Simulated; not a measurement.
`CN[SiH](P)S`. Charge 0, multiplicity 1.

Cartesian coordinates in Å:
```
C -0.2232 0.8802 1.6475
N -0.9517 0.0110 0.7461
Si -0.4273 -0.3966 -0.8293
P 1.6386 -1.2623 -0.6408
S -0.2720 1.1934 -2.2752
H -0.4469 1.9435 1.4974
H 0.8511 0.7455 1.4990
H -0.4381 0.6283 2.6894
H -1.9497 0.0333 0.8922
H -1.4735 -1.2769 -1.4042
H 1.6576 -1.7230 -1.9818
H 1.1939 -2.4985 -0.1019
H 0.8412 1.7220 -1.7384
```

Task: List the harmonic frequencies (cm⁻¹, unscaled) at PBE0-D4/def2-TZVP. (An estimate is asked.)

Result: The calculation gave: 67, 114, 133, 150, 173, 191, 252, 340, 429, 465, 508, 596, 683, 710, 734, 814, 874, 1088, 1102, 1144, 1154, 1408, 1459, 1488, 1515, 2232, 2412, 2431, 2704, 3014, 3080, 3113, 3610.

Task: Is this a minimum?

Result: Yes, all 33 modes are real.

Task: Give the ideal-gas thermochemistry at 298.15 K and 1 bar (rigid rotor, harmonic oscillator; point group C1, symmetry number 1).

Result: Zero-point energy 240.4 kJ/mol; H(298) − E = 267.0 kJ/mol; entropy 391.9 J/(mol·K), of which translation 169.1, rotation 119.1, vibration 103.7; G(298) − E = 150.1 kJ/mol. Modes under 100 cm⁻¹ are hindered rotations or soft bends, so the harmonic entropy is rough.

Wall-clock times of runs on this molecule (13 atoms): PBE0-D4/def2-TZVP relaxation, 52 s; PBE0-D4/def2-TZVP vibrational analysis, 3.2 min. They ran on 4 threads of Arm Neoverse V2. The hosts were shared, so the times are rough. The program was a development build.
